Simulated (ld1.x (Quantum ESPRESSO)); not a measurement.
Pseudopotential generation for platinum: RRKJ, PW91, scalar-relativistic.

- Element: platinum
- Generator: ld1.x (Quantum ESPRESSO) 7.5
- Type: norm-conserving RRKJ (Kleinman–Bylander form)
- Functional: PW91
- Relativity: scalar-relativistic
- Frozen core: [Kr] 4d10 4f14
- Valence charge: 18
- Reference configuration: 5s2 5p6 5d9 6s0 6p1
- Partial waves: 5p (bound): rc 1.35 bohr; 5d (bound): rc 1.75 bohr; 5s (bound): rc 1.00 bohr
- Local potential: the s channel
- Core correction: Bessel-smoothed model core, default radius (core density twice the valence density)

Occupied shells without a wave of their own: 6p. They enter only through the test configuration that unscreens the potential, and ld1.x also counts them in the model core charge.

Calculated quality:

```json
{
  "Cutoffs needed": "140 Ry and 260 Ry (the cutoffs (Ry, on a coarse ladder) from which the occupation-weighted sum of valence levels, in a spherical-Bessel basis at the reference potential, stays within 10 and 1 mRy of its value at 400 Ry)",
  "Ghost test": "no extra level below or beside the all-electron valence levels (p, d, s, f tested) (spherical-Bessel basis up to 400 Ry, 20 bohr box)",
  "Largest excitation error": "-285 meV (all-electron minus pseudo) for 5s2 5p6 5d7 6s0 6p0, out of 7 test configurations"
}
```

ld1.x takes every shell without a wave as core, so the model core holds the 6p electrons as well and exchange and correlation see them twice. This cancels in the reference configuration, but the file is broken for other ones, and its errors say nothing about a proper core correction.

Generation and tests took about 1.8 s on one core of a shared server CPU.
